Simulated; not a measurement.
Gas-phase electronic energies from the program, PBE0-D4/def2-TZVP geometries. CBS: MP2 limit from def2 TZ/QZ plus the TZ coupled-cluster correction, frozen cores. Functionals use def2-TZVPP. B3LYP here is the variant with VWN-RPA as its local correlation; programs differ in this. HSE06 is defined as in plane-wave codes. Elements past krypton have def2 core potentials. For Sn outer-core shells are correlated without core-valence functions, which leaves a few kJ/mol of doubt a bond. One conformer a species, not always the lowest.

`NBO[SiH2]Cl` + `[CH3][SnH3]` → `N[BH][SnH3]` + `CO[SiH2]Cl`  (redistribution)

```json
{"level": "PBE-D4", "ΔE (kJ/mol)": "186.3", "difference from CCSD(T)/CBS": "-14.6"}
{"level": "B3LYP-D4", "ΔE (kJ/mol)": "196.7", "difference from CCSD(T)/CBS": "-4.2"}
{"level": "r2SCANh-D4", "ΔE (kJ/mol)": "201.4", "difference from CCSD(T)/CBS": "0.5"}
{"level": "HSE06-D4", "ΔE (kJ/mol)": "192.9", "difference from CCSD(T)/CBS": "-8.0"}
{"level": "CAM-B3LYP-D4", "ΔE (kJ/mol)": "200.9", "difference from CCSD(T)/CBS": "0.0"}
{"level": "PBE", "ΔE (kJ/mol)": "186.8", "difference from CCSD(T)/CBS": "-14.1"}
{"level": "revPBE", "ΔE (kJ/mol)": "185.4", "difference from CCSD(T)/CBS": "-15.5"}
{"level": "BLYP", "ΔE (kJ/mol)": "192.5", "difference from CCSD(T)/CBS": "-8.4"}
{"level": "HSE06", "ΔE (kJ/mol)": "193.3", "difference from CCSD(T)/CBS": "-7.6"}
{"level": "LC-ωPBE", "ΔE (kJ/mol)": "197.5", "difference from CCSD(T)/CBS": "-3.4"}
{"level": "CCSD(T)/def2-SVP", "ΔE (kJ/mol)": "195.5", "difference from CCSD(T)/CBS": "-5.4"}
{"level": "MP2/def2-TZVPP", "ΔE (kJ/mol)": "207.7", "difference from CCSD(T)/CBS": "6.8"}
{"level": "SCS-MP2/def2-TZVPP", "ΔE (kJ/mol)": "204.1", "difference from CCSD(T)/CBS": "3.2"}
{"level": "CCSD/def2-TZVPP", "ΔE (kJ/mol)": "201.6", "difference from CCSD(T)/CBS": "0.7"}
{"level": "HF/def2-QZVPP", "ΔE (kJ/mol)": "211.0", "difference from CCSD(T)/CBS": "10.1"}
{"level": "MP2/CBS(def2)", "ΔE (kJ/mol)": "208.4", "difference from CCSD(T)/CBS": "7.5"}
{"level": "CCSD(T)/CBS", "ΔE (kJ/mol)": "200.9", "difference from CCSD(T)/CBS": "0"}
```

**Question.** What do rigid-rotor, harmonic-oscillator terms from PBE0-D4/def2-TZVP frequencies (298.15 K, 1 bar) make of the CCSD(T)/CBS value? (Estimate.)

**Answer.** The calculation gave: ΔZPE = +3.3 kJ/mol, ΔH = +204.2 kJ/mol, ΔS = 9 J/(mol·K), ΔG = +201.5 kJ/mol. Modes under 50 cm⁻¹ make the entropy rough.

Largest T1 diagnostic among the species: 0.014.

At CCSD(T), def2-SVP lies −5.4 kJ/mol from the extrapolated value and def2-TZVPP −0.7 kJ/mol. From PBE to PBE0 (25 % exact exchange), in def2-TZVPP and without D4, ΔE moves by +6.5 kJ/mol. Leaving LDA and LC-ωPBE aside and taking each functional with its dispersion term where it has one, the values, not all of them listed here, spread over 21.7 kJ/mol, from revPBE-D4 to B97M-V. LDA lies +3.0 kJ/mol from PBE without D4.

CCSD(T)/CBS has its own doubt, a few kJ/mol and more with outer-core shells, so smaller differences from it don't rank the levels.

Wall times of runs on species here (8 to 10 atoms): revPBE-D4/def2-TZVPP single point (4 runs), 0.7 to 3.1 s each on 2 to 4 threads; HSE06-D4/def2-TZVPP single point, 3.1 s on 2 threads; LC-wPBE/def2-TZVPP single point (2 runs), 2.8 to 3.9 s each on 2 to 4 threads; r2SCANh-D4/def2-TZVPP single point (4 runs), 1.4 to 8 s each on 2 to 4 threads; MP2/def2-QZVPP single point (4 runs), 4.7 to 20 s each on 2 to 4 threads; PBE0-D4/def2-TZVP vibrational analysis (4 runs), 30 s to 3.3 min each on 2 to 4 threads. They ran on Arm Neoverse V1 or Arm Neoverse V2 (where recorded). Some hosts were shared, and the program was a development build.
